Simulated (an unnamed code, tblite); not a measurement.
Series AuX(NCMe): gap (eV) at several levels, gas phase, relaxed structures; the unnamed code, xTB through tblite. Core potentials for Au in the def2 sets, no spin–orbit coupling. Names give formal oxidation states. A dash marks a value that wasn't run or was left out as unsound. The structures are stationary points that may keep the symmetry of their start.

| species | state | geometry | GFN1-xTB | PBE-D4/def2-TZVPD | B97M-V/def2-TZVP | PBE0-D4/def2-TZVPD | HSE06-D4/def2-TZVP |
| --- | --- | --- | --- | --- | --- | --- | --- |
| Au(NCMe)Cl (C2H3AuClN) | singlet | PBE0-D4/def2-SVP | 3.22 | 3.92 | 4.42 | 6.03 | 5.26 |
| Au(NCMe)Br (C2H3AuBrN) | singlet | PBE-D4/def2-SVP | 2.76 | 3.60 | 4.07 | 5.58 | 4.82 |
| Au(NCMe)H (C2H4AuN) | singlet | B3LYP-D4/def2-SVP | 2.57 | 3.88 | – | 5.79 | 5.04 |
| Au(NCMe)F (C2H3AuFN) | singlet | PBE0-D4/def2-SVP | 2.84 | 4.36 | – | 6.53 | – |
| Au(NCMe)(OH) (C2H4AuNO) | singlet | PBE0-D4/def2-SVP | 2.71 | 3.43 | 3.87 | 5.65 | 4.85 |
| Au(NCMe)(SH) (C2H4AuNS) | singlet | PBE-D4/def2-SVP | 2.26 | 2.81 | 3.23 | 4.71 | 3.94 |
| Au(NCMe)Me (C3H6AuN) | singlet | r2SCAN-D4/def2-SVP | 2.27 | 3.84 | 4.02 | 5.69 | 4.94 |

Q: Estimate the column for PBE-D4/def2-TZVP.

A: Au(NCMe)Cl (C2H3AuClN) 3.91; Au(NCMe)Br (C2H3AuBrN) 3.58; Au(NCMe)H (C2H4AuN) 3.90; Au(NCMe)F (C2H3AuFN) 4.34; Au(NCMe)(OH) (C2H4AuNO) 3.39; Au(NCMe)(SH) (C2H4AuNS) 2.79; Au(NCMe)Me (C3H6AuN) 3.85.

Over the 5 species that have every level, the mean is 2.64 at GFN1-xTB, 3.51 at PBE-D4/def2-TZVP, 3.52 at PBE-D4/def2-TZVPD, 3.92 at B97M-V/def2-TZVP, 5.53 at PBE0-D4/def2-TZVPD, 4.76 at HSE06-D4/def2-TZVP. Orbital gaps grow with the share of exact exchange and aren't one observable across functionals.

Cost: B3LYP-D4/def2-SVP relaxation in the unnamed code (8 atoms), 11 s on 4 threads. The times give a sense of scale. The hosts were shared, so the times are rough. The unnamed code was a development build.
